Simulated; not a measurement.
Consider the formal exchange of groups at the Al–O bond: `[CH3][Al]([CH3])[O]BCl` + `C#CCS` → `C#[C][Al]([CH3])[CH3]` + `SCOBCl`.

Gas-phase electronic energies from the program, PBE0-D4/def2-TZVP geometries. CCSD(T)/CBS adds triple-zeta CCSD(T) − MP2 to the extrapolated MP2 energy (def2 sets, frozen cores). Functionals use def2-TZVPP. B3LYP here is the variant with VWN-RPA as its local correlation; programs differ in this. Each species was taken in one conformer, which may not be the lowest. Close contacts that the SMILES don't draw, and that count in the energies: Cl···Al 2.55 Å in `[CH3][Al]([CH3])[O]BCl`.

Question: Is it downhill or uphill in electronic energy at CCSD(T)/CBS, and by how much? (Best estimate.)

Answer: The calculation gave: Uphill: ΔE = +36.9 kcal/mol.

Question: What do these levels give: PBE-D4, r2SCAN-D4, B3LYP-D4, ωB97X-V, B2PLYP, PBE, PBE0, HF/def2-TZVPP, CCSD(T)/def2-TZVPP, MP2/def2-QZVPP, SCS-MP2/def2-QZVPP, HF/CBS(def2)? (Estimate.)

Answer: The calculation gave: PBE-D4 36.1, r2SCAN-D4 37.1, B3LYP-D4 35.7, ωB97X-V 35.7, B2PLYP 35.3, PBE 35.1, PBE0 35.9, HF/def2-TZVPP 32.4, CCSD(T)/def2-TZVPP 35.8, MP2/def2-QZVPP 38.9, SCS-MP2/def2-QZVPP 37.3, HF/CBS(def2) 32.8 kcal/mol.

Largest T1 diagnostic among the species: 0.013.

The D4 term adds +1.7 kcal/mol with B3LYP and +0.9 kcal/mol with PBE0; it sums over pairs of atoms, weighted by their polarisabilities, and B3LYP, whose exchange is more repulsive, gets the larger term. From PBE to PBE0 (25 % exact exchange), in def2-TZVPP and without D4, ΔE moves by +0.8 kcal/mol.

Wall-clock times of runs on species here (8 to 13 atoms): PBE-D4/def2-TZVPP single point (4 runs), 2.1 to 3 s each on 2 to 4 threads, plus one NVIDIA H100 GPU for one of the runs; PBE0-D4/def2-TZVP vibrational analysis (2 runs), 2.6 to 2.8 min each on 2 to 4 threads. They ran on AMD EPYC 7R13 or Arm Neoverse V1. The hosts and some GPUs were shared, so the times are rough. The program was a development build.
